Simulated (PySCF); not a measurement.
Constitutional and geometric isomers with formula CH7B2N. All species are isolated molecules in the gas phase. One relaxed conformer stands for each flexible species; it need not be the lowest. Strings in code marks are SMILES. All members: neutral, multiplicity 1. Level: ωB97X-D3(BJ)/def2-TZVP // B3LYP-D3(BJ)/def2-TZVP (PySCF). Delta-SCF ions had no search for a lower state.  The removal energy is E(N − 1 electrons) − E(N electrons) at the parent's geometry; ε(HOMO) is measured against the vacuum level.

| species | −ε(HOMO) (eV) | vertical ionisation energy (Delta-SCF) (eV) |
|---|---|---|
| `BBCN` | 9.12 | 9.15 |
| `BC(B)N` | 9.43 | 9.44 |
| `BCNB` | 10.24 | 10.08 |
| `BCBN` | 10.85 | 10.80 |
| `BN(B)C` (H–B–N–C torsion -180°, C–N–B–H torsion 180°) | 11.17 | withheld |
| `BNBC` (H–B–N–B torsion 0°, B–N–B–C torsion 180°) | 11.55 | 11.60 |

Question: Fit vertical ionisation energy (Delta-SCF) = a + b·x to the 5 complete rows by least squares, with x = −ε(HOMO) in eV. Give a, b and the rms residual, and predict the withheld value.

Answer: Means of the 5 rows: x̄ = 10.238, ȳ = 10.214 eV. Σ(x − x̄)² = 3.9987 and Σ(x − x̄)(y − ȳ) = 3.9917, so b = 0.998 and a = ȳ − b·x̄ = -0.004 eV. The rms residual is 0.076 eV. At x = 11.17 the line gives 11.14 eV. The run for `BN(B)C` (H–B–N–C torsion -180°, C–N–B–H torsion 180°) gave 10.97 eV, so the line is off by 0.17 eV, more than twice the rms residual.

Codes: PySCF.
